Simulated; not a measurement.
The numbers below are computed, except where a source is named.
Task: Coherent X-ray form factor from a spherical all-electron density. Code: a radial shooting solver on a logarithmic mesh with Libxc functionals. Model: scalar-relativistic Kohn-Sham, r2SCAN, spin-unpolarised, spherical densities, finite nucleus; meta-GGA in the generalised Kohn-Sham scheme; Fermi nuclear charge, rms radius of each element as measured or else 0.836 A^(1/3) + 0.57 fm.

sin(theta)/lambda (1/angstrom),f0 (electrons)
0.05,106.533
0.1,102.724
0.15,97.752
0.2,92.520
0.25,87.435
0.3,82.617
0.4,73.854
0.5,66.280
0.6,59.852
0.8,49.865
1,42.667
1.25,36.143
1.5,31.159
2,23.319

The species is in the configuration that NIST lists as its ground one. Which atom or ion scatters so?

Result: Neutral hassium, [Rn] 5f14 6d6 7s2. Extrapolating in s^2 from the first two rows gives f0(0) = 107.8, near the electron count 108; among species with that count, the fall with angle is slower the higher Z, and the table is that of Z = 108; from so few rows the species is fixed only to a neighbour or two.

The calculation behind this took 0.22 s (wall time) on one thread (processor not recorded).
